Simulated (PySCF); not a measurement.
CH8GeOSi: core ionisation energies

Species: CH8GeOSi.
Numbering: `[CH3:1][O:2][SiH2:3][GeH3:4]`

Computed, not measured: PySCF 2.14.0, delta-SCF UKS SCAN, pcX-2 on the ionised atom, pcseg-1 elsewhere, spin-free X2C. Binding energies are ΔSCF values: E(core-ionised, relaxed orbitals) − E(ground state) at a fixed geometry, referred to the vacuum level.

Problem. What binding energy does each computed site have?

Solution. 
| atom(s) | environment | level | binding energy (eV) | 2p1/2 (eV) | count |
| --- | --- | --- | --- | --- | --- |
| Si3 | oxygen-bound silicon | Si 2p3/2 | 107.07 | 107.69 | 1 |
| C1 | methoxy carbon | C 1s | 292.41 | – | 1 |
| O2 | silyl ether oxygen | O 1s | 538.03 | – | 1 |
| Si3 | oxygen-bound silicon | Si 1s | 1846.91 | – | 1 |

Problem. Which photon energy gives electrons from Si 2p3/2 of Si3 a kinetic energy of 200 eV, and what is their de Broglie wavelength?

Solution. hν = 107.07 + 200 = 307.07 eV, recoil neglected; λ = 12.264 Å/√(E/eV) = 0.87 Å.

For 2p shells one spin-free hole was relaxed; a mean-field spin–orbit operator and the ground-state splitting of the three 2p orbitals were then diagonalised within the shell. The shell's mean is (2 × 2p3/2 + 2p1/2)/3, and the degeneracies 2j + 1 give areas of 2:1. 2p1/2 minus 2p3/2 (ligand field included): Si 0.62 eV. No level of germanium is listed. One conformer (not necessarily the lowest) at the PBE0-D3(BJ)/def2-SVP geometry, without solvent, vibrations or thermal averaging.

The values belong to the conformer `[CH3:1][O:2][SiH2:3][GeH3:4]`: C1–O2–Si3–Ge4 -178°.

Time and hardware: the PySCF run behind this (12 atoms in its input) needed 38 s on one thread (processor not recorded).
